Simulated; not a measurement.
Hg59+, configuration [Ar] 3d3.

Method: scalar-relativistic Kohn-Sham, PBE, spin-polarised, spherical densities, point nucleus; open shells are filled with parallel spins first (spin-orbit coupling, left out, can overturn this in heavy ions); computed with a radial shooting solver on a logarithmic mesh with Libxc functionals.

Energy parts (hartree):
| part | energy |
|---|---|
| total | -16122.8794 |
| kinetic | 18479.9109 |
| electron-nucleus | -36390.9588 |
| Hartree | 2003.1962 |
| exchange-correlation | -215.0277 |

Orbitals (lengths in bohr, moments of r in powers of bohr):
orbital  occ.  eigenvalue (hartree)  <1/r>      <r>
1s up       1             -3213.011  97.67  0.01658
1s down     1             -3213.004  97.67  0.01658
2s up       1             -694.3009  23.05  0.06950
2s down     1             -693.6532  23.07  0.06945
2p up       3             -620.2071  20.39  0.06282
2p down     3             -619.6840  20.41  0.06276
3s up       1             -264.1851  9.041   0.1716
3s down     1             -263.4402  9.020   0.1718
3p up       3             -242.5251  8.275   0.1706
3p down     3             -241.7750  8.256   0.1709
3d up       3             -223.2483  7.788   0.1519
3d down     0             -222.2856  7.776   0.1522

The highest occupied level is 3d up at -6074.9 eV. Summed over all electrons, <r^2> = 0.3906 bohr^2, which gives a Langevin (diamagnetic) susceptibility term of -0.309 x 10^-6 cm^3/mol. The density falls to 0.001 e/bohr^3 at r = 0.55 bohr.

Cost: the run behind this needed 0.13 s of wall time on one thread (processor not recorded).
